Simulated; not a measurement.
The numbers below are computed, except where a source is named.
Rn37+, 49 electrons, occupied as [Kr] 4d10 4f3 (the NIST ground configuration).

Code: a radial shooting solver on a logarithmic mesh with Libxc functionals. Model: non-relativistic Kohn-Sham, LB94 model potential, spin-polarised, spherical densities, point nucleus; open shells are filled with parallel spins first (spin-orbit coupling, left out, can overturn this in heavy ions); relativity is left out, which matters for an element this heavy.

Energy parts (eV):
part                   energy
kinetic             574693.57
electron-nucleus  -1289825.16
Hartree             149980.44
(The LB94 potential has no energy functional, so no total or exchange-correlation energy is given.)

Orbitals (lengths in bohr, moments of r in powers of bohr):
| orbital | occ. | eigenvalue (eV) | <1/r> |
|---|---|---|---|
| 1s up | 1 | -88951.16 | 85.48 |
| 1s down | 1 | -88951.17 | 85.48 |
| 2s up | 1 | -16409.71 | 20.21 |
| 2s down | 1 | -16409.94 | 20.20 |
| 2p up | 3 | -15892.35 | 20.26 |
| 2p down | 3 | -15892.51 | 20.26 |
| 3s up | 1 | -5111.122 | 7.956 |
| 3s down | 1 | -5109.903 | 7.961 |
| 3p up | 3 | -4863.595 | 7.917 |
| 3p down | 3 | -4862.655 | 7.922 |
| 3d up | 5 | -4400.944 | 7.847 |
| 3d down | 5 | -4400.598 | 7.850 |
| 4s up | 1 | -2164.955 | 3.777 |
| 4s down | 1 | -2159.343 | 3.771 |
| 4p up | 3 | -2052.758 | 3.721 |
| 4p down | 3 | -2047.090 | 3.715 |
| 4d up | 5 | -1848.014 | 3.613 |
| 4d down | 5 | -1842.232 | 3.608 |
| 4f up | 3 | -1583.453 | 3.440 |
| 4f down | 0 | -1578.006 | 3.441 |

The highest occupied level is 4f up at -1583.5 eV. Summed over all electrons, <r^2> = 3.767 bohr^2, which gives a Langevin (diamagnetic) susceptibility term of -2.98 x 10^-6 cm^3/mol. For comparison, the ionisation energy in NIST's Atomic Spectra Database is 1590 eV (theoretical). In exact Kohn-Sham theory the highest level is minus the ionisation energy, but local and semilocal functionals leave it too shallow, through self-interaction and a potential that decays too fast; potentials with the right tail come closer. The spin density at the nucleus is -0.267 e/bohr^3 (1s 0.018, 2s 0.423, 3s -6.797, 4s 6.089).

The run behind this took 0.2 s (wall time) on one thread (processor not recorded).
